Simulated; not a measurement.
**Which is lower?**

Two relaxed structures of CH$_{4}$F$_{2}$Si, singlet (PBE0-D4/def2-TZVP; forces vanish, vibrations not checked).

A:

F1  (-0.670, 1.181, -1.362)
C2  (0.046, 0.958, -0.188)
Si3  (-0.027, -0.887, 0.198)
F4  (0.798, -1.127, 1.550)
H5  (1.073, 1.306, -0.337)
H6  (-0.401, 1.562, 0.609)
H7  (-1.427, -1.320, 0.416)
H8  (0.607, -1.672, -0.887)
(Å)

B:

F1  (-0.318, 1.593, -1.698)
C2  (0.073, 1.229, -0.457)
Si3  (0.474, -0.380, -0.055)
F4  (0.934, -0.730, 1.424)
H5  (-1.433, -2.281, 1.895)
H6  (0.099, 2.058, 0.243)
H7  (-1.984, -2.271, 1.392)
H8  (0.472, -1.564, -0.922)
(Å)

Program: an electronic-structure code. Basis: def2-TZVPP. Cores are frozen in the correlated methods. B3LYP uses VWN-RPA correlation.

(1) Which structure is lower at CCSD(T), and by how much? (An estimate is asked for; the value comes from the calculation.)

No T1 diagnostic of these runs exceeds 0.015. The restricted Hartree–Fock reference is unstable towards an unrestricted one at one or more of these structures.

Results:

(1) By the calculation: A, by 65.52 kcal/mol (electronic energy, against the other). By their contacts, A is CH₄F₂Si ([F][CH2][SiH2][F]) and B is a complex of CH₂F₂Si ([F][CH][SiH][F]) + H₂.

All methods give the same order:

| method | E(B) − E(A) (kcal/mol) |
| --- | --- |
| PBE-D4 | 60.26 |
| r2SCAN-D4 | 64.05 |
| PBE0-D4 | 66.36 |
| B3LYP-D4 | 63.38 |
| wB97M-V | 66.04 |
| HF | 74.76 |
| MP2 | 66.77 |
| CCSD | 67.83 |
| CCSD(T) | 65.52 |

Labels in which every atom is bracketed show which atoms are joined, not bond orders.

For scale, one of the runs: CCSD(T)/def2-TZVPP, 191 basis functions, launched by `dft run in.yaml --threads 2 --pin off --events-out ev --progress --plain --max-ram 4352MiB`. Time: 2.1 min of wall clock on 2 CPU threads of an Arm Neoverse N1; the host was shared. Peak host memory: 2.1 GiB.
